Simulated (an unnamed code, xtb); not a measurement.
PBE against CCSD(T) for CH(OH), multiplicity 1. Each level is taken at its own relaxed geometries (xtb for GFN1-xTB; the unnamed code for the rest; where no basis is named, def2-TZVP; correlated levels with the program's default frozen cores; DFT functionals carry a dispersion term only where D3 is named; B3LYP without a tag has the VWN-RPA local term).

The structure compared is the lowest at CCSD(T) among those that both levels reach and that pass the checks made (modes over 15 cm⁻¹, clear bonding, no singlet with degenerate open orbitals and, where defined, T1 under 0.022 for singlets or 0.03 for open shells and <S²> within 0.1 of the pure value). Its geometry at CCSD(T):

```xyz
4

C      0.5483     0.0000    -0.3922
H      1.3271     0.0000     0.4072
O     -0.5677     0.0000     0.3068
H     -1.3076     0.0000    -0.3219
```
Charge 0, spin multiplicity 1.

```json
[
 {"quantity": "bent, 107° (Cs) above bent, 102° (Cs) [another conformation, H–C–O–H torsions 0° against 180°] (kcal/mol)", "GFN1-xTB": "0.5", "B3LYP/6-31G*": "5.0", "PBE": "4.5", "CAM-B3LYP": "5.3", "CCSD(T)": "5.1", "PBE − CCSD(T)": "-0.6"},
 {"quantity": "mean C–H bond (Å)", "GFN1-xTB": "1.114", "B3LYP/6-31G*": "1.122", "PBE": "1.128", "CAM-B3LYP": "1.111", "CCSD(T)": "1.116", "PBE − CCSD(T)": "+0.012"},
 {"quantity": "mean O–C bond (Å)", "GFN1-xTB": "1.297", "B3LYP/6-31G*": "1.321", "PBE": "1.319", "CAM-B3LYP": "1.301", "CCSD(T)": "1.317", "PBE − CCSD(T)": "+0.002"},
 {"quantity": "mean O–H bond (Å)", "GFN1-xTB": "0.976", "B3LYP/6-31G*": "0.976", "PBE": "0.981", "CAM-B3LYP": "0.969", "CCSD(T)": "0.971", "PBE − CCSD(T)": "+0.010"},
 {"quantity": "highest mode (cm⁻¹)", "GFN1-xTB": "3538", "B3LYP/6-31G*": "3634", "PBE": "3546", "CAM-B3LYP": "3727", "CCSD(T)": "3711", "PBE − CCSD(T)": "-165"},
 {"quantity": "harmonic zero-point energy (kcal/mol)", "GFN1-xTB": "16.36", "B3LYP/6-31G*": "16.65", "PBE": "16.13", "CAM-B3LYP": "16.90", "CCSD(T)": "16.74", "PBE − CCSD(T)": "-0.61"}
]
```

Energy differences are electronic, without zero-point terms. The ab initio and DFT runs are restricted. Only some starts were tried; other isomers or loose complexes may lie lower. Modes are matched by rank, not by symmetry. 

CCSD(T) is a level with limits of its own, so these are differences from it and not errors. Differences are taken before rounding.
CCSD(T): The log notes that the restricted HF determinant, a minimum among restricted ones, is lowered by spin polarisation, as is common in HF with low-lying triplets, stretched bonds or diradicals.
Bonds are judged by distance (1.2 times the sum of covalent radii, 1.32 for bridging hydrogen, 1.5 where pieces are held stiffly; atoms across a flat four-ring of two O, N, S or halogen bridges, and doubly bridged s-block atoms, are not joined).
